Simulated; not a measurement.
Results of a calculation; reference values are marked as such.
All-electron atom: Re V in [Xe] 4f14 5d3 (the NIST ground configuration).

Level of theory: scalar-relativistic Kohn-Sham, XLYP, spin-polarised, spherical densities, finite nucleus; open shells are filled with parallel spins first (spin-orbit coupling, left out, can overturn this in heavy ions); Fermi nuclear charge, rms radius 5.3698 fm (a radial shooting solver on a logarithmic mesh with Libxc functionals).

Energy parts (eV):
total: -454104.56
kinetic: 501656.09
electron-nucleus: -1120706.77
Hartree: 173952.42
exchange-correlation: -9006.29

Orbitals (lengths in bohr, moments of r in powers of bohr; <r^-3> diverges for s and p1/2; r(max) is where P^2 peaks; r(90%) holds 90 % of the orbital's charge):
| orbital | occ. | eigenvalue (eV) | <r^4> | <r^-3> | r(max) | r(90%) |
|---|---|---|---|---|---|---|
| 1s down | 1 | -71693.31 | 5.457e-07 | - | 0.01124 | 0.0329 |
| 1s up | 1 | -71693.30 | 5.457e-07 | - | 0.01124 | 0.0329 |
| 2s up | 1 | -12468.34 | 0.00008166 | - | 0.06452 | 0.118 |
| 2s down | 1 | -12468.15 | 0.00008166 | - | 0.06452 | 0.118 |
| 2p up | 3 | -10889.66 | 0.00006450 | 20810 | 0.05302 | 0.111 |
| 2p down | 3 | -10889.50 | 0.00006450 | 20810 | 0.05302 | 0.111 |
| 3s up | 1 | -2920.781 | 0.002992 | - | 0.1820 | 0.289 |
| 3s down | 1 | -2920.723 | 0.002991 | - | 0.1820 | 0.289 |
| 3p up | 3 | -2455.092 | 0.003230 | 4664 | 0.1803 | 0.296 |
| 3p down | 3 | -2455.025 | 0.003230 | 4664 | 0.1803 | 0.296 |
| 3d up | 5 | -1926.371 | 0.002493 | 595.6 | 0.1468 | 0.278 |
| 3d down | 5 | -1926.242 | 0.002493 | 595.6 | 0.1468 | 0.278 |
| 4s up | 1 | -644.6527 | 0.06960 | - | 0.4125 | 0.632 |
| 4s down | 1 | -644.4706 | 0.06959 | - | 0.4126 | 0.632 |
| 4p up | 3 | -491.8446 | 0.09284 | 1091 | 0.4329 | 0.681 |
| 4p down | 3 | -491.6746 | 0.09277 | 1091 | 0.4330 | 0.681 |
| 4d up | 5 | -299.9456 | 0.1350 | 119.7 | 0.4431 | 0.749 |
| 4d down | 5 | -299.7452 | 0.1345 | 119.8 | 0.4432 | 0.748 |
| 5s up | 1 | -129.9927 | 2.061 | - | 0.9369 | 1.48 |
| 5s down | 1 | -128.3943 | 2.024 | - | 0.9334 | 1.47 |
| 5p up | 3 | -91.3397 | 3.774 | 168.1 | 1.057 | 1.72 |
| 5p down | 3 | -89.3326 | 3.745 | 171.4 | 1.051 | 1.72 |
| 4f up | 7 | -86.9571 | 0.3912 | 20.98 | 0.4166 | 0.954 |
| 4f down | 7 | -86.5828 | 0.3774 | 21.09 | 0.4165 | 0.946 |
| 5d up | 3 | -46.7410 | 13.70 | 11.07 | 1.349 | 2.39 |
| 5d down | 0 | -44.5875 | 14.78 | 10.94 | 1.346 | 2.44 |
| 6s up | 0 | -40.3750 | 55.09 | - | 2.200 | 3.36 |
| 6s down | 0 | -39.3678 | 57.64 | - | 2.243 | 3.39 |
| 6p up | 0 | -31.0484 | 106.5 | 31.35 | 2.605 | 3.96 |
| 5f up | 0 | -18.1251 | 217.9 | 0.4840 | 2.814 | 4.79 |

The highest occupied level is 5d up at -46.741 eV. For comparison, the ionisation energy in NIST's Atomic Spectra Database is 52 eV (theoretical). In exact Kohn-Sham theory the highest level is minus the ionisation energy, but local and semilocal functionals leave it too shallow, through self-interaction and a potential that decays too fast; potentials with the right tail come closer. Spin moment in Bohr magnetons: 3. Summed over all electrons, <r^2> = 32.07 bohr^2, which gives a Langevin (diamagnetic) susceptibility term of -25.4 x 10^-6 cm^3/mol. The electron density at the nucleus is 1.65e+06 e/bohr^3 (large components only). The spin density at the nucleus is -15.83 e/bohr^3 (1s -0.12, 2s -1.43, 3s 0.15, 4s 1.58, 5s -16.01).

The run behind this needed 0.29 s (wall time) on one thread (processor not recorded).
